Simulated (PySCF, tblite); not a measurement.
Isomers of C6H10OSSi. Method: GFN2-xTB as coded in tblite; computed harmonic values from a numerical Hessian at the method's own geometry, unscaled. Against measured fundamentals such values can be off by several per cent, at times by over 20. Modes of hydrogen on silicon and sulfur can be 10 to 20 % off. One conformer each.

Electronic energies: PBE0/pcSseg-1 single points on the GFN2-xTB geometries (PySCF, gas phase).

```csv
SMILES,"electronic energy, lowest = 0 (kJ/mol)"
C=C/C=C/[Si@H]1OCCS1,0.0
O=C[C@@H]1CC=C(S[SiH3])C1,92.8
C[C@@H](S)[C@H]1[SiH2]C=CC1=O,106.4
CSC1=CC(O[SiH3])=CC1,102.0
CC[Si@H]1C(=O)C=C1SC,141.8
```

How do GFN2-xTB zero-point energies change the relative energies?

```csv
SMILES,ZPE (kJ/mol),of it from modes above 1550 cm⁻¹,electronic (kJ/mol),"with ZPE, lowest = 0 (kJ/mol)",lowest mode (cm⁻¹),rings
C=C/C=C/[Si@H]1OCCS1,377.6,196.4,0.0,0.0,31,1
O=C[C@@H]1CC=C(S[SiH3])C1,365.1,186.3,92.8,80.2,17,1
CSC1=CC(O[SiH3])=CC1,361.1,188.0,102.0,85.4,46,1
C[C@@H](S)[C@H]1[SiH2]C=CC1=O,363.8,188.3,106.4,92.5,53,1
CC[Si@H]1C(=O)C=C1SC,371.9,187.2,141.8,136.0,37,1
```

The zero-point energies span 16.5 kJ/mol, from `CSC1=CC(O[SiH3])=CC1` to `C=C/C=C/[Si@H]1OCCS1`. The order is unchanged.

And how do the electronic energies of GFN2-xTB itself compare?

`C=C/C=C/[Si@H]1OCCS1` 41.8; `O=C[C@@H]1CC=C(S[SiH3])C1` 84.9; `CSC1=CC(O[SiH3])=CC1` 0.0; `C[C@@H](S)[C@H]1[SiH2]C=CC1=O` 179.5; `CC[Si@H]1C(=O)C=C1SC` 291.9 kJ/mol, lowest = 0. Against the energies above, taken from the same isomer `C=C/C=C/[Si@H]1OCCS1`, the largest difference is 143.8 kJ/mol.

What do entropy and thermal enthalpy add at 298.15 K and 1 bar (rigid rotor, harmonic oscillator, one conformer each)?

| SMILES | point group | symmetry number | S (J/(mol K)) | H − H(0) (kJ/mol) | ZPE + H − H(0) − TS (kJ/mol) |
| --- | --- | --- | --- | --- | --- |
| C=C/C=C/[Si@H]1OCCS1 | C1 | 1 | 439.1 | 31.09 | 277.8 |
| C[C@@H](S)[C@H]1[SiH2]C=CC1=O | C1 | 1 | 418.6 | 30.31 | 269.3 |
| CC[Si@H]1C(=O)C=C1SC | C1 | 1 | 458.0 | 33.83 | 269.2 |

Not tabulated: `O=C[C@@H]1CC=C(S[SiH3])C1` (lowest mode only 17 cm⁻¹); `CSC1=CC(O[SiH3])=CC1` (point group not settled).

Wall times with 19 atoms in the input: PBE0/pcSseg-1 NMR shielding in PySCF (5 runs), 58 to 77 s each. They ran on one thread of Arm Neoverse N1 or Arm Neoverse V1. The hosts were shared with other jobs.
